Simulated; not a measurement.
Reaction (SMILES): C/C=C(\C)CC -> [CH2]/C(=C\C)CC + H atom (the C-H bond at the site shown breaks; other sites are not compared here)
Geometries: B3LYP-D3(BJ)/def2-TZVP minima from the program, one conformer each, not searched for the lowest. Markedly spin-contaminated UHF reference, which strains HF, MP2 and, less, CCSD(T): [CH2]/C(=C\C)CC.
Geometry of the first species:
```
C
C 1 1.3347
H 2 1.0875 1 116.95
C 2 1.4971 3 114.61 1 179.84
H 4 1.0886 2 113.15 3 179.02
H 4 1.0942 5 107.84 2 122.92
H 4 1.0944 5 107.59 6 114.50
C 1 1.5037 2 124.39 3 -179.70
H 8 1.0874 1 112.96 2 8.36
H 8 1.0934 9 107.60 5 110.37
H 8 1.0942 9 107.95 10 114.67
C 1 1.5094 2 120.32 3 0.51
H 12 1.0921 1 109.15 2 -7.32
H 12 1.0965 13 106.64 1 117.70
C 12 1.5331 13 109.21 14 117.26
H 15 1.0910 12 111.77 13 -175.71
H 15 1.0916 16 107.53 12 -121.74
H 15 1.0919 16 107.88 17 -116.37
```
Charge 0, spin multiplicity 1.

Property: bond dissociation energy (electronic energy difference), in kcal/mol. Correlated levels leave the core frozen unless marked. Open shells are spin-unrestricted. No spin-orbit coupling. Non-relativistic unless marked X2C. 

| level | program | bond dissociation energy (kcal/mol) |
|---|---|---|
| HF/cc-pVDZ | unnamed code | 65.8 |
| BLYP/def2-TZVPD | unnamed code | 88.5 |
| revPBE-D3(BJ)/def2-TZVPD | unnamed code + dftd3 | 88.3 |
| r2SCAN-D3(BJ)/def2-TZVPD | unnamed code + dftd3 | 87.7 |
| B97M-V/def2-TZVPD | unnamed code | 90.7 |
| B3LYP/def2-TZVPD | unnamed code | 90.6 |
| PBE0-D3(BJ)/def2-TZVP | unnamed code + dftd3 | 90.1 |
| PBE0/def2-TZVP | unnamed code | 89.8 |
| BHLYP-D3(BJ)/def2-TZVPD | unnamed code + dftd3 | 90.3 |
| r2SCAN0/def2-TZVPD | unnamed code | 87.8 |
| CCSD/STO-3G | unnamed code | 111.0 |
| CCSD/6-31G* | unnamed code | 87.3 |
| CCSD(T)/cc-pVDZ | unnamed code | 91.3 |
| X2C-CCSD(T)/cc-pVTZ-DK | unnamed code | 94.1 |
